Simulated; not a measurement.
**A rate constant, worked out**

An elementary step of C₂H₈AlNO, closed shell (C₂H₈AlNO ([CH3][N]([CH3])[AlH][OH]) → AlHO ([O][AlH]) + C₂H₇N (CNC) (still joined by a long Al–N bond); Al–N, O–H broken or loosened, N–H formed or tightened). The start structure is the reactant molecule, and the electronic barrier above it is 2.177 eV by CCSD(T) at an estimated basis limit (MP2 extrapolated from triple and quadruple zeta, plus CCSD(T) − MP2 in triple zeta). Program: an electronic-structure code. Basis: def2-TZVPP and def2-QZVPP. Cores are frozen in the correlated methods. Extrapolation: Hartree–Fock as exp(−7.88 √X), correlation as X^−2.97. Harmonic wavenumbers at PBE0-D4/def2-TZVP, in cm⁻¹:

Start: 94, 144, 193, 237, 266, 286, 310, 354, 498, 567, 624, 690, 867, 1029, 1091, 1116, 1169, 1228, 1318, 1440, 1467, 1467, 1476, 1500, 1520, 1975, 2976, 2981, 3012, 3021, 3098, 3099, 3979.

Saddle: 1197i, 119, 164, 209, 230, 275, 327, 470, 495, 559, 639, 972, 999, 1072, 1103, 1181, 1186, 1283, 1437, 1469, 1473, 1489, 1490, 1512, 1514, 1951, 1977, 3017, 3020, 3076, 3081, 3113, 3114.

**Question.** Work out the transition-state-theory rate constant at 600 K from these numbers alone (harmonic vibrations; rotation, path degeneracy and anharmonicity left out), and the Wigner tunnelling factor. Use 1 cm⁻¹ = 1.2398 × 10⁻⁴ eV and k_B = 8.617 × 10⁻⁵ eV/K.

**Answer.** Zero-point energies, half the sums: start 45092/2 cm⁻¹ = 2.7953 eV; saddle, real modes only, 44016/2 cm⁻¹ = 2.7286 eV.
Barrier with zero-point energy: 2.177 + 2.7286 − 2.7953 = 2.1103 eV.
k_BT = 0.05170 eV, so the barrier is 40.82 k_BT.
Vibrational partition functions from the zero-point level, ln q = −Σ ln(1 − exp(−hν/k_BT)): start 9.158, saddle 7.690.
k = (k_BT/h) exp(ln q‡ − ln q) exp(−E0/k_BT), with log₁₀(k_BT/h in s⁻¹) = 13.10: log₁₀ k = 13.10 + (-1.468 − 40.82)/2.3026 = -5.27, so k ≈ 5 × 10^(-6) s⁻¹.
Wigner factor: 1 + (hν‡/k_BT)²/24 = 1 + (2.87)²/24 = 1.34. A change of 1 kcal/mol (0.043 eV) in the barrier would change k by a factor of 2.3 at this temperature.

The T1 diagnostic stays at or below 0.020.

Labels in which every atom is bracketed show which atoms are joined, not bond orders.

For scale, one of the runs: CCSD(T)/def2-TZVPP, 278 basis functions, launched by `dft run in.yaml --threads 8 --pin off --events-out ev --progress --plain --max-ram 19148MiB`. The run took 76 s on 8 CPU threads of a Oxide Virtual Turin-like (shared host), with 7.9 GiB of host memory at its peak.
